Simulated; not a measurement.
Isolated molecules relaxed with PBE0-D4/def2-TZVP; ΔE leaves out vibrations. CBS: MP2 limit from def2 TZ/QZ plus the TZ coupled-cluster correction, frozen cores. This one scheme is used for every species. DFT in def2-TZVPP. Triplets are unrestricted, without spin–orbit coupling. For Ga outer-core shells are correlated without core-valence functions, which leaves a few kJ/mol of doubt a bond. Scalar relativity is left out up to krypton. One conformer a species, not always the lowest.

Reaction (formal loss of a carbene): `[CH3][Ga]([SH])[CH2]F` → `[CH2]` (triplet) + `F[CH2][GaH][SH]`

(1) Is it downhill or uphill in electronic energy at CCSD(T)/CBS, and by how much? (An estimate is asked.)

(2) What do these levels give: PBE0-D4, ωB97X-V, r2SCAN, HF/def2-TZVPP, HF/def2-QZVPP, MP2/def2-QZVPP? (An estimate is asked.)

Largest T1 diagnostic among the species: 0.013.

Results:

(1) The calculation gave: Uphill: ΔE = +473.3 kJ/mol.

(2) The calculation gave: PBE0-D4 466.0, ωB97X-V 477.4, r2SCAN 444.5, HF/def2-TZVPP 319.1, HF/def2-QZVPP 318.7, MP2/def2-QZVPP 483.9 kJ/mol.

From PBE to PBE0 (25 % exact exchange), in def2-TZVPP and without D4, ΔE moves by −7.7 kJ/mol. In def2-TZVPP, CCSD(T) changes the Hartree–Fock value by +141.9 kJ/mol (the triples alone add +11.4 kJ/mol) and MP2 changes it by +157.9 kJ/mol. The D4 term adds +9.0 kJ/mol with B3LYP and +5.1 kJ/mol with PBE0; it sums over pairs of atoms, weighted by their polarisabilities, and B3LYP, whose exchange is more repulsive, gets the larger term.

B3LYP here is the variant with VWN-RPA as its local correlation; programs differ in this.

Wall-clock times of runs on species here (3 to 11 atoms): PBE0-D4/def2-TZVPP single point (3 runs), 0.5 to 3.7 s each; wB97X-V/def2-TZVPP single point (3 runs), 0.96 to 9 s each; PBE0-D4/def2-TZVP relaxation (3 runs), 2.4 to 32 s each; CCSD(T)/def2-TZVPP single point (3 runs), 1 s to 4.8 min each. They ran on 2 to 4 threads of various AMD EPYC and Arm Neoverse processors. The hosts were shared, and the program was a development build.
